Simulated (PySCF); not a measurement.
Geometry (Å), atoms numbered from 1 in this order:
```xyz
21

As    2.843    0.539   -0.169
Ga    1.222   -0.963   -1.678
C    -0.452   -0.589   -0.665
C    -0.496   -1.031    0.799
C    -1.761   -0.367    1.371
C    -2.019    0.874    0.484
C    -0.895    0.874   -0.568
H     3.588    1.718   -0.755
H     2.304    1.265    1.044
H     4.033   -0.087    0.525
H     1.988   -2.324   -1.428
H     1.481   -0.200   -3.039
H    -1.246   -1.141   -1.208
H    -0.488   -2.125    0.926
H     0.393   -0.650    1.335
H    -1.649   -0.108    2.436
H    -2.611   -1.064    1.310
H    -2.998    0.792   -0.013
H    -2.043    1.809    1.064
H    -0.057    1.500   -0.207
H    -1.206    1.301   -1.534
```

Geometry: PBE0-D3(BJ)/def2-SVP; GIAO shifts from PySCF 2.14, gas phase, non-relativistic, averaged over equivalent atoms.

At WP04/pcSseg-1 (237 basis functions, 2.5 min wall time on 1 thread of an Intel Xeon, shared host):
```
    atoms  δ (ppm)
      As1    107.8
      Ga2    210.7
    C4/C7     37.5
       C3     30.2
    C5/C6     30.0
  H11/H12     3.87
H8/H9/H10     2.96
  H14/H21     1.75
  H16/H19     1.46
  H17/H18     1.41
  H15/H20     0.73
      H13     0.44
```

Shifts are taken against calculated references (same method and geometry level): ⁷⁵As (1754.71 ppm) vs AsH3; GaH4- for ⁷¹Ga (1667.08 ppm); ¹³C (172.44 ppm), ¹H (31.56 ppm) against TMS.

Problem. What do these become at PBE0/pcSseg-1?

Solution. 
```
    atoms  δ at PBE0/pcSseg-1  change
      As1               115.5    +7.7
      Ga2               236.4   +25.7
    C4/C7                35.9    -1.6
       C3                26.4    -3.8
    C5/C6                27.1    -2.9
  H11/H12                4.51   +0.64
H8/H9/H10                3.31   +0.35
  H14/H21                1.90   +0.15
  H16/H19                1.53   +0.07
  H17/H18                1.47   +0.06
  H15/H20                0.70   -0.03
      H13                0.44   +0.00
```

Scale: ⁷⁵As (1910.42 ppm) vs AsH3; GaH4- for ⁷¹Ga (1710.18 ppm); TMS for ¹³C (184.41 ppm) and ¹H (31.27 ppm) (reference shieldings calculated alike).

The largest change is at Ga2 (Ga bonded to C, As, 2 H). Cost: 237 basis functions, 2.6 min wall time on 1 thread of an Intel Xeon, shared host. The order of the carbon signals changes between the two levels.

Relativistic effects, spin–orbit coupling among them, are left out; they matter for As, Ga and for the light atoms bonded to it.
